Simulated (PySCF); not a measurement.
A species of formula C5H6ClFS has this rotational fingerprint, computed with PBE0/pcSseg-1 in PySCF (dipole) on a GFN2-xTB geometry, gas phase:

* Rotational constants: A = 1768, B = 1175, C = 794.5 MHz
* Dipole components: |μa| = 1.21 D, |μb| = 0.30 D, |μc| = 0.69 D
* Inertial defect: -79.75 u·Å²
* κ: -0.22

Task: Which structure is it? (One computed conformer of each.)
A. `[CH2:1]=[CH:2][C@@:3]([F:4])([Cl:5])[C:6]([CH3:7])=[S:8]` with C1–C2–C3–F4 -7°, C2–C3–C6–C7 154°
B. `[F:1][C@@H:2]1[CH2:3][C:4](=[S:5])[C@@H:6]([Cl:7])[CH2:8]1` with F1–C2–C3–C4 -141°, C2–C3–C4–S5 179°, C3–C4–C6–Cl7 -95°, C4–C6–C8–C2 -33°

Result: B. It is F[C@@H]1CC(=S)[C@@H](Cl)C1, an asymmetric top, point group C1. The candidates at the same level (rigid rotor, commonest isotopes):

```tsv
SMILES	A (MHz)	B (MHz)	C (MHz)	μa (D)	μb (D)	μc (D)	Δ (u·Å²)	point group	rotor
F[C@@H]1CC(=S)[C@@H](Cl)C1	1768	1175	794.5	1.21	0.30	0.69	-79.75	C1	asymmetric top
C=C[C@@](F)(Cl)C(C)=S	1690	1187	1039	0.25	0.48	1.24	-238.65	C1	asymmetric top
```

`C=C[C@@](F)(Cl)C(C)=S` has C 31 % too high. No structure here is proved a minimum.

Run times: of two timed runs behind this (PBE0/pcSseg-1 NMR shielding; inputs of 14 atoms), the shorter took 45 s of wall time and the longer 55 s, on one thread of Intel Xeon at 2.7 GHz. The hosts were shared, so the times are rough.
